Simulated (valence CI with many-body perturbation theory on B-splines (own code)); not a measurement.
Rf XCIX: electric-dipole lines

Computed by relativistic CI+MBPT: four valence electrons over a frozen Dirac-Fock core [He], a basis of 11 s, 11 p, 10 d, 8 f, 5 g, 2 h functions for each j, with the one-electron correlation potential Σ1, the two-electron term Σ2, the three-electron term Σ3, Breit, model QED; selected CI, second order for the rest, scaled by the run's own slope (own B-spline code, finite nucleus).

The last digits are not significant, and no measured levels were compared; by estimate large intervals hold to a few tenths of a per cent, small ones and those within an open d or f shell to about a per cent. Among the levels kept, up to 1200 cm⁻¹ of a level comes from second order outside the variational space, and about a tenth of that is noise between levels of different J, which matters for small intervals.

Lines 201 to 250 of 600 in falling wavelength, among levels below 36532 eV, chosen from the strongest by gf and those to the six lowest levels. Wavelengths and rates use the calculated energies. Electric multipoles are in the length gauge with retardation, E1 and E2 with the static RPA response of the core. Weak lines are less certain than strong ones. Lines between different terms over intervals too small for the method are left out, as are lines whose strength nearly cancels.

Levels are named by their leading jj configuration (3d3/2^4 stands for four electrons in 3d with j = 3/2), which in mixed levels can hold well under half, so a name can repeat and another be missing. Letters in brackets count levels of one name in rising energy.

| λ vac (Å) | Upper | Lower | A (s⁻¹) | S (a.u.) |
| --- | --- | --- | --- | --- |
| 2.108 | (2s 2p1/2^2 4p1/2) J=0 | (2s 2p1/2^2 3d3/2) J=1 | 1.43e+14 | 6.61e-04 |
| 2.108 | (2s 2p1/2^2 4p1/2) J=1 | (2s 2p1/2^2 3d3/2) J=1 | 2.41e+13 | 3.34e-04 |
| 2.106 | (2s^2 2p1/2 4p1/2) J=1 | (2s^2 2p1/2 3d3/2) J=2 | 1.19e+14 | 1.65e-03 |
| 2.106 | (2s^2 2p1/2 4p1/2) J=0 | (2s^2 2p1/2 3d3/2) J=1 | 1.39e+14 | 6.40e-04 |
| 2.099 | (2p1/2^2 2p3/2 3p1/2) J=1 | (2s 2p1/2^2 3p3/2) J=2 | 9.17e+13 | 1.26e-03 |
| 2.097 | (2s 2p1/2^2 4s) J=1 | (2s 2p1/2^2 3p3/2) J=1 | 4.60e+13 | 6.28e-04 |
| 2.092 | (2s^2 2p1/2 4s) J=0 | (2s^2 2p1/2 3p3/2) J=1 | 3.47e+14 | 1.57e-03 |
| 2.092 | (2s 2p1/2^2 4s) J=0 | (2s 2p1/2^2 3p3/2) J=1 | 3.84e+14 | 1.74e-03 |
| 2.092 | (2s^2 2p1/2 4s) J=1 | (2s^2 2p1/2 3p3/2) J=1 | 5.90e+13 | 7.99e-04 |
| 2.091 | (2s 2p1/2^2 4s) J=1 | (2s 2p1/2^2 3p3/2) J=2 | 2.19e+14 | 2.97e-03 |
| 2.091 | (2s^2 2p1/2 4s) J=1 | (2s^2 2p1/2 3p3/2) J=2 | 2.98e+14 | 4.03e-03 |
| 1.969 | (2s 2p1/2^2 4p3/2) J=1 | (2s 2p1/2^2 3d5/2) J=2 | 5.59e+13 | 6.32e-04 |
| 1.965 | (2s^2 2p1/2 4p3/2) J=1 | (2s^2 2p1/2 3d5/2) J=2 | 5.55e+13 | 6.24e-04 |
| 1.964 | (2s^2 2p1/2 4p3/2) J=2 | (2s^2 2p1/2 3d5/2) J=3 | 5.18e+13 | 9.70e-04 |
| 1.963 | (2s 2p1/2^2 4p3/2) J=2 | (2s 2p1/2^2 3d5/2) J=3 | 5.03e+13 | 9.39e-04 |
| 1.890 | (2s 2p1/2^2 4f5/2) J=2 | (2s 2p1/2^2 3d5/2) J=2 | 7.41e+13 | 1.23e-03 |
| 1.884 | (2s^2 2p1/2 4f5/2) J=3 | (2s^2 2p1/2 3d5/2) J=3 | 8.04e+13 | 1.86e-03 |
| 1.884 | (2s^2 2p1/2 4f5/2) J=2 | (2s^2 2p1/2 3d5/2) J=2 | 7.69e+13 | 1.27e-03 |
| 1.884 | (2s 2p1/2^2 4f5/2) J=3 | (2s 2p1/2^2 3d5/2) J=3 | 8.16e+13 | 1.89e-03 |
| 1.863 | (2s 2p1/2^2 4f7/2) J=3 | (2s 2p1/2^2 3d5/2) J=2 | 1.25e+15 | 2.78e-02 |
| 1.858 | (2s^2 2p1/2 4f7/2) J=3 | (2s^2 2p1/2 3d5/2) J=2 | 1.20e+15 | 2.67e-02 |
| 1.857 | (2s^2 2p1/2 4f7/2) J=4 | (2s^2 2p1/2 3d5/2) J=3 | 1.30e+15 | 3.69e-02 |
| 1.857 | (2s^2 2p1/2 4f7/2) J=3 | (2s^2 2p1/2 3d5/2) J=3 | 6.25e+13 | 1.38e-03 |
| 1.857 | (2s 2p1/2^2 4f7/2) J=4 | (2s 2p1/2^2 3d5/2) J=3 | 1.30e+15 | 3.71e-02 |
| 1.856 | (2s 2p1/2^2 4f7/2) J=3 | (2s 2p1/2^2 3d5/2) J=3 | 6.44e+13 | 1.42e-03 |
| 1.831 | (2s^2 2p1/2 4f7/2) J=3 | (2s 2p1/2^2 3p3/2) J=2 | 3.53e+13 | 7.48e-04 |
| 1.801 | (2s^2 2p3/2^2) J=2 | (2s 2p1/2^2 2p3/2) J=1 | 1.77e+12 | 2.56e-05 |
| 1.789 | (2s 2p1/2^2 4d3/2) J=1 | (2s 2p1/2^2 3p3/2) J=1 | 1.02e+14 | 8.60e-04 |
| 1.784 | (2s 2p1/2^2 4d3/2) J=2 | (2s 2p1/2^2 3p3/2) J=2 | 1.10e+14 | 1.55e-03 |
| 1.784 | (2s^2 2p1/2 4d3/2) J=2 | (2s^2 2p1/2 3p3/2) J=2 | 1.09e+14 | 1.53e-03 |
| 1.782 | (2s^2 2p1/2 4d3/2) J=1 | (2s^2 2p1/2 3p3/2) J=1 | 1.01e+14 | 8.43e-04 |
| 1.773 | (2s^2 2p3/2^2) J=0 | (2s 2p1/2^2 2p3/2) J=1 | 3.80e+12 | 1.04e-05 |
| 1.763 | (2s^2 2p3/2^2) J=2 | (2s 2p1/2^2 2p3/2) J=2 | 1.88e+12 | 2.54e-05 |
| 1.757 | (2s^2 2p1/2 4f5/2) J=2 | (2s^2 2p1/2 3d3/2) J=1 | 1.16e+15 | 1.55e-02 |
| 1.756 | (2s 2p1/2^2 4d5/2) J=3 | (2s^2 2p1/2 3d5/2) J=2 | 1.94e+13 | 3.63e-04 |
| 1.755 | (2s 2p1/2^2 4f5/2) J=3 | (2s 2p1/2^2 3d3/2) J=2 | 1.28e+15 | 2.40e-02 |
| 1.754 | (2s 2p1/2^2 4f5/2) J=2 | (2s 2p1/2^2 3d3/2) J=2 | 1.42e+14 | 1.89e-03 |
| 1.753 | (2s 2p1/2^2 4f5/2) J=2 | (2s 2p1/2^2 3d3/2) J=1 | 1.18e+15 | 1.57e-02 |
| 1.751 | (2s^2 2p1/2 4f5/2) J=3 | (2s^2 2p1/2 3d3/2) J=2 | 1.29e+15 | 2.39e-02 |
| 1.750 | (2s^2 2p1/2 4f5/2) J=2 | (2s^2 2p1/2 3d3/2) J=2 | 1.30e+14 | 1.72e-03 |
| 1.734 | (2s 2p1/2^2 4d5/2) J=2 | (2s 2p1/2^2 3p3/2) J=1 | 5.91e+14 | 7.60e-03 |
| 1.733 | (2s 2p1/2^2 4d5/2) J=3 | (2s 2p1/2^2 3p3/2) J=2 | 6.40e+14 | 1.15e-02 |
| 1.731 | (2s^2 2p1/2 4d5/2) J=2 | (2s^2 2p1/2 3p3/2) J=1 | 5.91e+14 | 7.56e-03 |
| 1.731 | (2s^2 2p1/2 4d5/2) J=2 | (2s^2 2p1/2 3p3/2) J=2 | 6.62e+13 | 8.46e-04 |
| 1.731 | (2s^2 2p1/2 4d5/2) J=3 | (2s^2 2p1/2 3p3/2) J=2 | 6.58e+14 | 1.18e-02 |
| 1.731 | (2s 2p1/2^2 4d5/2) J=2 | (2s 2p1/2^2 3p3/2) J=2 | 6.04e+13 | 7.73e-04 |
| 1.557 | (2s 2p1/2 2p3/2^2) J=2 [a] | (2s^2 2p1/2 2p3/2) J=2 | 1.83e+12 | 1.71e-05 |
| 1.555 | (2s 2p1/2 2p3/2^2) J=2 [a] | (2s^2 2p1/2 2p3/2) J=1 | 1.21e+14 | 1.12e-03 |
| 1.549 | (2s 2p1/2 2p3/2^2) J=3 | (2s^2 2p1/2 2p3/2) J=2 | 1.18e+14 | 1.51e-03 |
| 1.544 | (2s 2p1/2 2p3/2 3p3/2) J=1 [b] | (2s^2 2p1/2 3p3/2) J=2 | 5.53e+13 | 3.01e-04 |

Time and hardware: the calculation behind this took 1.7 min of wall time on one thread of AMD EPYC 7R43 (Zen 3). The host was shared, so the time is rough.
